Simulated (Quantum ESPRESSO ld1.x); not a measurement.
Problem. Species: Md4+. Configuration: [Rn] 5f11 (the NIST ground configuration). Method: Dirac Kohn-Sham, Engel-Vosko exchange with Perdew-Wang LDA correlation, spin-unpolarised, spherical densities, point nucleus; open shells fill j = l - 1/2 first; computed with ld1.x of Quantum ESPRESSO 7.5. Some entries of the table are withheld. Estimate them.

| orbital | occ. | eigenvalue (eV) | r(max) (bohr) |
|---|---|---|---|
| 1s1/2 | 2 | -146299.669 | (1) |
| 2s1/2 | 2 | -28382.114 | 0.042 |
| 2p1/2 | 2 | -27416.911 | 0.030 |
| 2p3/2 | 4 | -21250.524 | 0.039 |
| 3s1/2 | 2 | -7404.274 | (2) |
| 3p1/2 | 2 | -6971.947 | (3) |
| 3p3/2 | 4 | -5516.180 | (4) |
| 3d3/2 | 4 | -4870.758 | 0.099 |
| 3d5/2 | 6 | -4593.936 | 0.104 |
| 4s1/2 | 2 | -2019.214 | 0.263 |
| 4p1/2 | 2 | -1820.414 | (5) |
| 4p3/2 | 4 | -1423.401 | (6) |
| 4d3/2 | 4 | -1119.733 | 0.283 |
| 4d5/2 | 6 | -1049.805 | 0.292 |
| 4f5/2 | 6 | -649.762 | 0.245 |
| 4f7/2 | 8 | -630.214 | 0.249 |
| 5s1/2 | 2 | -502.086 | (7) |
| 5p1/2 | 2 | -420.120 | 0.545 |
| 5p3/2 | 4 | -316.710 | 0.619 |
| 5d3/2 | 4 | -199.054 | 0.655 |
| 5d5/2 | 6 | -183.755 | 0.676 |
| 6s1/2 | 2 | -107.289 | 1.11 |
| 6p1/2 | 2 | -81.951 | 1.19 |
| 6p3/2 | 4 | -64.165 | 1.39 |
| 5f5/2 | 6 | (8) | 0.787 |
| 5f7/2 | 5 | (9) | 0.800 |

Solution. 
(1) 1s1/2 r(max) (bohr): 0.0067
(2) 3s1/2 r(max) (bohr): 0.118
(3) 3p1/2 r(max) (bohr): 0.109
(4) 3p3/2 r(max) (bohr): 0.129
(5) 4p1/2 r(max) (bohr): 0.259
(6) 4p3/2 r(max) (bohr): 0.297
(7) 5s1/2 r(max) (bohr): 0.532
(8) 5f5/2 eigenvalue (eV): -53.556
(9) 5f7/2 eigenvalue (eV): -51.172

Time and hardware: the run behind this took 1.3 s (wall time) on one thread (processor not recorded).
